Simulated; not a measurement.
Ru IV, configuration [Kr] 4d4 5d1 (not the ground configuration). Calculated with a radial shooting solver on a logarithmic mesh with Libxc functionals: scalar-relativistic Kohn-Sham, r2SCAN, spin-polarised, spherical densities, finite nucleus; open shells are filled with parallel spins first (spin-orbit coupling, left out, can overturn this in heavy ions); meta-GGA in the generalised Kohn-Sham scheme; Fermi nuclear charge, rms radius 4.4809 fm.

Normalised radial functions P(r) = r R(r), r in bohr:

r,4d up,4d down
0.00154,0.0000,0.0000
0.00207,0.0000,0.0000
0.002761,0.0000,0.0000
0.003712,0.0000,0.0000
0.004991,0.0001,0.0001
0.00671,0.0002,0.0002
0.00895,0.0005,0.0005
0.01203,0.0012,0.0012
0.01618,0.0026,0.0027
0.02175,0.0058,0.0059
0.02901,0.0123,0.0125
0.039,0.0257,0.0262
0.05244,0.0517,0.0527
0.0705,0.0982,0.1000
0.09403,0.1707,0.1739
0.1264,0.2739,0.2790
0.17,0.3872,0.3942
0.2285,0.4595,0.4673
0.3048,0.4175,0.4235
0.4098,0.1965,0.1967
0.5509,-0.1885,-0.1968
0.7407,-0.6165,-0.6303
0.9959,-0.8955,-0.9016
1.328,-0.8942,-0.8918
1.786,-0.6527,-0.6426
2.401,-0.3411,-0.3378
3.228,-0.1203,-0.1254
4.305,-0.0270,-0.0300
5.788,-0.0029,-0.0036
7.782,-0.0001,-0.0002
10.46,0.0000,0.0000

4d up: eigenvalue -46.049 eV, 1 radial node at r = 0.482 bohr, <r> = 1.37 bohr, 90 % of the charge inside 2.09 bohr. 4d down (empty): eigenvalue -40.773 eV, 1 radial node at r = 0.480 bohr, <r> = 1.36 bohr, 90 % of the charge inside 2.08 bohr.

Timing: the run behind this needed 0.23 s on one thread (processor not recorded).
